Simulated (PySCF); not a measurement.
Z-matrix (Å, degrees):
```
C
C 1 1.3278
H 2 1.0858 1 119.99
H 2 1.0886 3 116.90 1 180.00
H 1 1.0931 2 117.31 3 -179.99
Si 1 1.9006 5 119.03 2 179.98
O 6 1.5577 1 115.76 5 179.67
H 6 1.5212 7 117.14 3 120.02
H 6 1.5212 8 101.18 7 -128.58
```
Charge -1, spin multiplicity 1.

Problem. Predict the total energy, HOMO and vertical detachment energy (Delta-SCF) from TPSSh-D3(BJ)/def2-TZVPD // CAM-B3LYP-D3(BJ)/def2-TZVPD (PySCF).

Solution. 
total energy: -444.0878 Ha
HOMO: -0.70 eV
vertical detachment energy (Delta-SCF): 3.46 eV
